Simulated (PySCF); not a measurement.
**XPS shifts beside NMR shieldings**

Species: Cu(PH3)Ph, C₆H₈CuP (singlet state).
Geometry (PBE0-D3(BJ)/def2-SVP, Å), atoms numbered from 1 in this order:
```
atom  x, y, z in Å
Cu1    0.0076   -0.0415    1.7816
P2    -0.0169   -0.0788    4.0007
H3    -1.0032   -0.8453    4.6756
H4    -0.1924    1.1320    4.7212
H5     1.1153   -0.5592    4.7102
C6     0.0082    0.0005   -0.1297
C7    -1.1846   -0.0728   -0.8756
C8    -1.1950   -0.0466   -2.2715
C9     0.0029    0.0552   -2.9776
C10    1.2033    0.1299   -2.2726
C11    1.1980    0.1023   -0.8766
H12   -2.1479   -0.1529   -0.3597
H13   -2.1443   -0.1055   -2.8127
H14    0.0009    0.0760   -4.0709
H15    2.1506    0.2096   -2.8146
H16    2.1631    0.1630   -0.3615
```

Binding energies: delta-SCF UKS SCAN, pcX-2 on the ionised atom (unc-x2c-TZVPall on a metal), pcseg-1 elsewhere, spin-free X2C in PySCF. Shieldings: GIAO B3LYP/pcSseg-1 (pcSseg-2 on Cu), non-relativistic, same geometry.

| atom | C 1s (eV) |
| --- | --- |
| C6 | 288.33 |
| C7 | 288.98 |
| C8 | 289.19 |
| C9 | 289.17 |

Problem. What are the absolute isotropic shieldings of these atoms?

Solution. 
```json
{"atom": "C6", "environment": "carbon bonded to 2 C and Cu", "C 1s (eV)": "288.33", "isotropic shielding (ppm)": "13.7"}
{"atom": "C7", "environment": "carbon bonded to 2 C and H", "C 1s (eV)": "288.98", "isotropic shielding (ppm)": "33.7"}
{"atom": "C9", "environment": "carbon bonded to 2 C and H", "C 1s (eV)": "289.17", "isotropic shielding (ppm)": "47.8"}
{"atom": "C8", "environment": "carbon bonded to 2 C and H", "C 1s (eV)": "289.19", "isotropic shielding (ppm)": "46.9"}
```

By binding energy: C6 < C7 < C9 ≈ C8. By shielding: C6 < C7 < C8 < C9.

Of atoms equivalent by bonding only the ionised one is listed; its partners' own values can differ in this conformer. The unrestricted hole states depart most from a pure doublet (⟨S²⟩ = 0.75; over 0.85 named) for C 1s of C6 (0.87), which makes this value less certain. Geometry: PBE0-D3(BJ)/def2-SVP; no solvent, vibrations or thermal averaging. Metal 2p energies of this one-determinant scheme are less reliable than its 1s energies.

Cost: of two timed runs behind this (inputs of 16 atoms), the shorter took 46 s of wall time and the longer 1.8 min, on one thread of Arm Neoverse V2. Of these: B3LYP/pcSseg-1 Cu:pcSseg-2 NMR shielding, 46 s. The hosts were shared, so the times are rough.
